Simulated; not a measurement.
Results of a calculation; reference values are marked as such.
As III, 31 electrons, occupied as [Ar] 3d10 4s2 4p1 (the NIST ground configuration). Code: a radial shooting solver on a logarithmic mesh with Libxc functionals. Model: scalar-relativistic Kohn-Sham, AM05, spin-unpolarised, spherical densities, finite nucleus; Fermi nuclear charge, rms radius 4.0968 fm.

Local quantities along the radius. ELF = 1/(1 + alpha^2) is the electron localisation function; alpha = (tau - tau_W)/tau_unif compares the Pauli kinetic energy density with that of the uniform gas; 4 pi r^2 rho is in e/bohr. tau is taken from the large components.

| r (bohr) | ELF | alpha | 4 pi r^2 rho |
|---|---|---|---|
| 0.001526 | 1.000 | 0.01865 | 0.7897 |
| 0.001748 | 1.000 | 0.01862 | 1.013 |
| 0.001987 | 1.000 | 0.01869 | 1.279 |
| 0.002277 | 1.000 | 0.01886 | 1.634 |
| 0.002608 | 1.000 | 0.01915 | 2.081 |
| 0.002988 | 1.000 | 0.01956 | 2.643 |
| 0.003396 | 1.000 | 0.02009 | 3.298 |
| 0.003891 | 1.000 | 0.02082 | 4.156 |
| 0.004458 | 1.000 | 0.02175 | 5.213 |
| 0.005108 | 0.999 | 0.02293 | 6.504 |
| 0.005805 | 0.999 | 0.02432 | 7.964 |
| 0.006651 | 0.999 | 0.02616 | 9.807 |
| 0.00762 | 0.999 | 0.02850 | 11.98 |
| 0.00873 | 0.999 | 0.03149 | 14.50 |
| 0.009922 | 0.999 | 0.03508 | 17.19 |
| 0.01137 | 0.998 | 0.04003 | 20.36 |
| 0.01302 | 0.998 | 0.04660 | 23.78 |
| 0.01492 | 0.997 | 0.05547 | 27.36 |
| 0.01696 | 0.996 | 0.06689 | 30.72 |
| 0.01943 | 0.993 | 0.08386 | 34.08 |
| 0.02226 | 0.988 | 0.1084 | 36.99 |
| 0.0255 | 0.979 | 0.1450 | 39.18 |
| 0.02898 | 0.963 | 0.1968 | 40.39 |
| 0.03321 | 0.927 | 0.2812 | 40.61 |
| 0.03804 | 0.854 | 0.4133 | 39.75 |
| 0.04359 | 0.725 | 0.6154 | 38.02 |
| 0.04954 | 0.562 | 0.8830 | 36.00 |
| 0.05675 | 0.402 | 1.221 | 34.05 |
| 0.06502 | 0.309 | 1.495 | 33.03 |
| 0.0745 | 0.296 | 1.542 | 33.52 |
| 0.08467 | 0.355 | 1.349 | 35.58 |
| 0.097 | 0.481 | 1.038 | 39.17 |
| 0.1111 | 0.628 | 0.7701 | 43.30 |
| 0.1273 | 0.736 | 0.5982 | 46.59 |
| 0.1447 | 0.788 | 0.5193 | 47.68 |
| 0.1658 | 0.789 | 0.5167 | 45.88 |
| 0.1899 | 0.724 | 0.6172 | 41.17 |
| 0.2176 | 0.564 | 0.8800 | 34.81 |
| 0.2473 | 0.366 | 1.315 | 29.15 |
| 0.2834 | 0.245 | 1.754 | 25.34 |
| 0.3246 | 0.263 | 1.673 | 24.70 |
| 0.3719 | 0.411 | 1.198 | 26.66 |
| 0.4227 | 0.593 | 0.8278 | 29.24 |
| 0.4843 | 0.721 | 0.6214 | 30.77 |
| 0.5549 | 0.771 | 0.5449 | 29.68 |
| 0.6357 | 0.766 | 0.5528 | 25.88 |
| 0.7225 | 0.715 | 0.6310 | 20.75 |
| 0.8278 | 0.602 | 0.8127 | 15.00 |
| 0.9484 | 0.434 | 1.142 | 10.12 |
| 1.087 | 0.277 | 1.615 | 6.663 |
| 1.235 | 0.204 | 1.973 | 4.646 |
| 1.415 | 0.221 | 1.880 | 3.428 |
| 1.621 | 0.338 | 1.398 | 2.701 |
| 1.857 | 0.519 | 0.9627 | 2.130 |
| 2.111 | 0.640 | 0.7504 | 1.608 |
| 2.418 | 0.658 | 0.7203 | 1.076 |
| 2.77 | 0.559 | 0.8875 | 0.6308 |
| 3.174 | 0.356 | 1.344 | 0.3188 |
| 3.607 | 0.159 | 2.296 | 0.1446 |
| 4.133 | 0.045 | 4.588 | 0.05261 |
| 4.735 | 0.009 | 10.29 | 0.01575 |
| 5.425 | 0.001 | 25.95 | 0.003795 |
| 6.166 | 0.000 | 70.03 | 0.0007939 |
| 7.064 | 0.000 | 234.9 | 0.0001146 |

On this mesh the ELF has minima near r = 0.074, 0.28, 1.2 bohr, which separate the shells, and maxima near 0.17 (0.79), 0.55 (0.77), 2.4 (0.66).

Cost: the run behind this needed 0.12 s on one thread (processor not recorded).
